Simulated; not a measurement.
Values are calculated unless marked as measured or tabulated.
All-electron atom: Cm XXXV in [Kr] 4d10 4f14 5s2.

Level of theory: Dirac Kohn-Sham, BP86, spin-unpolarised, spherical densities, point nucleus (a radial shooting solver on a logarithmic mesh with Libxc functionals).

Energy parts (eV):
| part | energy |
|---|---|
| total | -838789.20 |
| kinetic | 1059518.86 |
| electron-nucleus | -2126032.47 |
| Hartree | 240780.71 |
| exchange-correlation | -13056.30 |

Orbitals (lengths in bohr, moments of r in powers of bohr; <r^-3> diverges for s and p1/2):
1s1/2: occ. 2; eigenvalue (eV) -129740.1; <1/r> 133.4
2s1/2: occ. 2; eigenvalue (eV) -25491.44; <1/r> 34.03
2p1/2: occ. 2; eigenvalue (eV) -24645.78; <1/r> 33.88
2p3/2: occ. 4; eigenvalue (eV) -19895.07; <r^-3> 41350; <1/r> 23.96
3s1/2: occ. 2; eigenvalue (eV) -7289.589; <1/r> 12.32
3p1/2: occ. 2; eigenvalue (eV) -6907.377; <1/r> 12.20
3p3/2: occ. 4; eigenvalue (eV) -5796.193; <r^-3> 10490; <1/r> 9.571
3d3/2: occ. 4; eigenvalue (eV) -5206.361; <r^-3> 1878; <1/r> 9.475
3d5/2: occ. 6; eigenvalue (eV) -4986.206; <r^-3> 1408; <1/r> 8.970
4s1/2: occ. 2; eigenvalue (eV) -2635.505; <1/r> 5.332
4p1/2: occ. 2; eigenvalue (eV) -2460.905; <1/r> 5.218
4p3/2: occ. 4; eigenvalue (eV) -2157.748; <r^-3> 2920; <1/r> 4.323
4d3/2: occ. 4; eigenvalue (eV) -1884.304; <r^-3> 499.5; <1/r> 4.160
4d5/2: occ. 6; eigenvalue (eV) -1828.383; <r^-3> 365.2; <1/r> 3.986
4f5/2: occ. 6; eigenvalue (eV) -1469.849; <r^-3> 94.74; <1/r> 3.761
4f7/2: occ. 8; eigenvalue (eV) -1454.220; <r^-3> 88.35; <1/r> 3.696
5s1/2: occ. 2; eigenvalue (eV) -1280.569; <1/r> 2.645
5p1/2: occ. 0; eigenvalue (eV) -1204.328; <1/r> 2.564
5p3/2: occ. 0; eigenvalue (eV) -1104.265; <r^-3> 999.9; <1/r> 2.252
6s1/2: occ. 0; eigenvalue (eV) -766.2123; <1/r> 1.593

The highest occupied level is 5s1/2 at -1280.6 eV. Summed over all electrons, <r^2> = 4.834 bohr^2, which gives a Langevin (diamagnetic) susceptibility term of -3.83 x 10^-6 cm^3/mol. The density falls to 0.001 e/bohr^3 at r = 1.22 bohr.

Run time: the calculation behind this took 0.2 s of wall time on one thread of Arm Neoverse N1. The host was shared, so the time is rough.
